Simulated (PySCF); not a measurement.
Isomers of C6H8O3. Method: PySCF, PBE0-D3(BJ)/def2-SVP geometry optimisation, gas phase. One conformer each; no zero-point energy, no entropy. No frequencies were run at this level. Point groups hold within 0.08 Å.

Question: Order them by energy at this level, lowest first, and give relative energies in kcal/mol.
A. `[CH2:1]=[CH:2][O:3]/[CH:4]=[CH:5]\[C:6](=[O:7])[O:8][CH3:9]` with C1–C2–O3–C4 180°, C2–O3–C4–C5 179°, C4–C5–C6–O7 1°, C5–C6–O8–C9 180°
B. `[CH3:1][C:2]1=[CH:3][C@@H:4]([O:5][CH:6]=[O:7])[O:8][CH2:9]1` with C3–C4–O5–C6 -145°, C4–O5–C6–O7 4°, C2–C3–C4–O5 -108°, C3–C4–O8–C9 -13°, C4–O8–C9–C2 12°, C1–C2–C9–O8 175°
C. `[O:1]=[CH:2][O:3][C@@H:4]1[CH2:5][CH:6]=[CH:7][O:8][CH2:9]1` with O1–C2–O3–C4 0°, C2–O3–C4–C5 -118°, O3–C4–C5–C6 -160°, C4–C5–C6–C7 12°, C6–C7–O8–C9 14°, C7–O8–C9–C4 -45°

Answer: B (0.0), C (0.8), A (22.3).

Neighbours under 2.5 kcal/mol apart (CC1=C[C@@H](OC=O)OC1 and O=CO[C@@H]1CC=COC1) can change places with a better method, another conformer or zero-point energy.

| SMILES | E (Eh) | E rel (kcal/mol) | dipole (D) | point group | A, B, C (MHz) |
| --- | --- | --- | --- | --- | --- |
| CC1=C[C@@H](OC=O)OC1 | -458.26750 | 0.0 | 4.01 | C1 | 4831, 915.9, 841.9 |
| O=CO[C@@H]1CC=COC1 | -458.26625 | 0.8 | 1.97 | C1 | 3739, 1033, 930.8 |
| C=CO/C=C\C(=O)OC | -458.23202 | 22.3 | 2.41 | – | 5411, 702.7, 624.4 |

Timing: 3 timed runs behind this (PBE0-D3(BJ)/def2-SVP geometry optimisation; inputs of 17 atoms) needed 59 s to 2.5 min of wall time each, on one thread of AMD EPYC 9R45 (where recorded). Some hosts were shared with other jobs, which can slow a run.
